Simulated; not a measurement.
A geometry optimisation was started from the structure below. WF5(OH) (intended: bonds 5 F–W, 1 H–O, 1 O–W), all coordinates scaled by 0.88.

```xyz
8

W     -0.1122     0.2394    -0.0517
F     -0.8006     1.6708    -0.3601
F      1.1247     1.0643     0.6350
F      0.6298     0.3538    -1.5076
F     -0.9097     0.2440     1.3794
F     -1.4072    -0.4687    -0.7624
O      0.5659    -1.1718     0.2559
H      0.9092    -1.9318     0.4116
```
Charge 0, spin multiplicity 3.

Question: Where does a relaxation with PBE/def2-TZVP with def2 ECPs, unrestricted take it?

Answer: After 29 energy evaluations the energy has fallen by 342.6 kcal/mol and the intended bonds are there. The end point (C1): minimum.

Final geometry:
```xyz
8

W     -0.0621     0.4849    -0.0748
F     -1.0030     2.0491    -0.4969
F      1.1949     1.5350     0.8546
F      0.7270     0.4712    -1.7559
F     -0.7136    -0.0258     1.6062
F     -1.2486    -0.9536    -0.7583
O      0.7767    -1.5138    -0.0366
H      0.3286    -2.0470     0.6618
```

Another start of this set ends 0.28 kcal/mol lower at this level (same bonds; that end against this one: another conformation or arrangement; C1). At the end point <S²> = 2.00. Spin–orbit coupling is left out, which matters for heavy atoms. The multiplicity was held at 3 and other spin states were not computed. WF5(OH) is a d⁰ W(VI) compound, for which a closed-shell singlet ground state is expected, so this is a minimum of an excited (ligand-to-metal charge-transfer) triplet, not the ground-state structure. Bonds are judged by distance (1.2 times the sum of covalent radii, 1.32 for bridging hydrogen, 1.5 where pieces are held stiffly; atoms across a flat four-ring of two O, N, S or halogen bridges, and doubly bridged s-block atoms, are not joined).
